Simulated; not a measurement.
The numbers below are computed, except where a source is named.
F I, configuration [He] 2s2 2p5. Level of theory: Dirac Kohn-Sham, PBE, spin-unpolarised, spherical densities, point nucleus; open shells are shared between the two j in proportion to 2j + 1 (a radial shooting solver on a logarithmic mesh with Libxc functionals).

Unscreened Slater integrals over Kohn-Sham orbitals (eV). Large and small components are both included.

| integral | value |
|---|---|
| F0(2p3/2,2p3/2) | 23.145 |
| F2(2p3/2,2p3/2) | 10.141 |
| F0(2p3/2,2p1/2) | 23.173 |
| G2(2p3/2,2p1/2) | 10.150 |
| F0(2p3/2,2s1/2) | 23.851 |
| G1(2p3/2,2s1/2) | 14.331 |
| F0(2p3/2,1s1/2) | 34.130 |
| G1(2p3/2,1s1/2) | 3.5442 |
| F0(2p1/2,2p1/2) | 23.200 |
| F0(2p1/2,2s1/2) | 23.879 |
| G1(2p1/2,2s1/2) | 14.344 |
| F0(2p1/2,1s1/2) | 34.213 |
| G1(2p1/2,1s1/2) | 3.5603 |
| F0(2s1/2,2s1/2) | 24.748 |
| F0(2s1/2,1s1/2) | 35.380 |
| G0(2s1/2,1s1/2) | 2.5389 |
| F0(1s1/2,1s1/2) | 145.45 |

Timing: the run behind this took 0.06 s of wall time on one thread (processor not recorded).
